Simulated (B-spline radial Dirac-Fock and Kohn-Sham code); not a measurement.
**Magnetic form factor of the 5f shell of Pa⁺**

System: Pa⁺, configuration [Rn] 5f3 7s1 (not the ground configuration).

The run's input, task.json:

```json
{"items": [{
  "Z": 91,
  "q": 1,
  "cfg": [[1, 0, 2], [2, 0, 2], [2, 1, 6], [3, 0, 2], [3, 1, 6], [3, 2, 10], [4, 0, 2], [4, 1, 6], [4, 2, 10], [4, 3, 14], [5, 0, 2], [5, 1, 6], [5, 2, 10], [5, 3, 3], [6, 0, 2], [6, 1, 6], [7, 0, 1]],
  "A": 231,
  "rrms": 5.6995,
  "do": ["scatter"],
  "s": [0.0, 0.05, 0.1, 0.15, 0.2, 0.25, 0.3, 0.35, 0.4, 0.45, 0.5, 0.6, 0.7, 0.8, 0.9, 1.0, 1.1, 1.2, 1.4, 1.6, 1.8, 2.0, 2.5, 3.0, 3.5, 4.0, 5.0, 6.0],
  "pz": [0, 0.1, 0.2, 0.3, 0.4, 0.5, 0.6, 0.8, 1.0, 1.2, 1.4, 1.6, 1.8, 2.0, 2.5, 3.0, 4.0, 5.0, 7.0, 10.0, 15.0, 20.0, 30.0, 40.0, 60.0, 100.0],
  "hv_scatter": [2000, 5000, 8047.8, 17479.3, 30000, 200000, 500000, 1000000]
}]}
```

Command: `python xray_run.py task.json out`

Method: configuration-average Dirac-Fock orbitals. Computed with a radial finite-basis atomic code. ⟨j_K⟩ is the integral of the 5f radial density with the spherical Bessel function j_K(4πsr), s = sin θ/λ.

```
s (Å⁻¹)     ⟨j0⟩     ⟨j2⟩     ⟨j4⟩    ⟨j6⟩
      0   1.0000   0.0000   0.0000  0.0000
   0.05   0.9377   0.0244   0.0004  0.0000
    0.1   0.7817   0.0806   0.0046  0.0003
   0.15   0.5929   0.1378   0.0161  0.0017
    0.2   0.4164   0.1775   0.0332  0.0055
   0.25   0.2721   0.1960   0.0517  0.0116
    0.3   0.1634   0.1966   0.0684  0.0193
   0.35   0.0868   0.1846   0.0815  0.0274
    0.4   0.0361   0.1650   0.0904  0.0353
   0.45   0.0050   0.1417   0.0951  0.0424
    0.5  -0.0118   0.1176   0.0961  0.0483
    0.6  -0.0199   0.0734   0.0896  0.0561
    0.7  -0.0122   0.0398   0.0762  0.0587
    0.8  -0.0011   0.0175   0.0602  0.0569
    0.9   0.0081   0.0046   0.0447  0.0521
      1   0.0139  -0.0015   0.0311  0.0455
    1.1   0.0164  -0.0033   0.0203  0.0381
    1.2   0.0166  -0.0027   0.0121  0.0309
    1.4   0.0129   0.0014   0.0025  0.0182
    1.6   0.0078   0.0052  -0.0007  0.0092
```

Radial moments of the shell: ⟨r²⟩ = 3.551, ⟨r⁴⟩ = 32.12, ⟨r⁶⟩ = 630.1 in powers of bohr.
